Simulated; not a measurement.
Species: C6H11 (charge 0, doublet). It need not be the lowest isomer of its formula. 
Geometry from a B3LYP-D3(BJ)/def2-TZVP optimisation:
```
C
H 1 1.1027
C 1 1.4721 2 107.23
C 3 1.3076 1 141.46 2 0.00
H 4 1.0894 3 118.93 1 180.00
C 4 1.5127 5 115.41 3 -180.00
H 6 1.0897 4 111.74 5 -180.00
H 6 1.0932 7 108.24 4 122.05
H 6 1.0932 7 108.24 8 115.89
C 1 1.5353 2 107.66 3 -120.02
H 10 1.0903 1 111.10 2 60.29
H 10 1.0916 11 108.05 1 -121.29
H 10 1.0918 11 108.51 12 -117.16
C 1 1.5353 2 107.66 3 120.02
H 14 1.0903 1 111.10 2 -60.29
H 14 1.0916 15 108.05 1 121.29
H 14 1.0918 15 108.51 16 117.16
```
Charge 0, spin multiplicity 2.

Wanted: atomisation energy (electronic, to ground-state atoms), in kcal/mol. Valence correlation only, unless marked. UHF or UKS for open shells. Spin-orbit coupling is left out. No relativistic terms. The coupled-cluster limit lacks core correlation, which all-electron functionals hold. CBS(X,Y): correlation extrapolated as X^-3; Hartree-Fock from the larger set. The bracket is a focal-point correction in the basis named.

The UHF reference is spin-contaminated (<S^2> 0.15 over the pure value in the largest basis). 

```tsv
level	program	atomisation energy (kcal/mol)
PBE-D3(BJ)/def2-TZVPD	unnamed code + dftd3	1668.0
PBE-D4/def2-TZVPD	unnamed code + dftd4	1667.4
BLYP-D3(BJ)/def2-TZVPD	unnamed code + dftd3	1626.3
BLYP-D4/def2-TZVPD	unnamed code + dftd4	1626.3
B97M-V/def2-TZVPD	unnamed code	1633.1
B2GP-PLYP/def2-TZVPD	unnamed code	…
SCS-MP2/6-31G	unnamed code	1424.4
RI-MP2/CBS(cc-pVTZ,cc-pVQZ)+[CCSD(T)-MP2]/cc-pVTZ	unnamed code	…
```

**Question.** Fill in the missing entries.

**Answer.** 
- B2GP-PLYP/def2-TZVPD, atomisation energy (kcal/mol): 1608.7
- RI-MP2/CBS(cc-pVTZ,cc-pVQZ)+[CCSD(T)-MP2]/cc-pVTZ, atomisation energy (kcal/mol): 1629.0
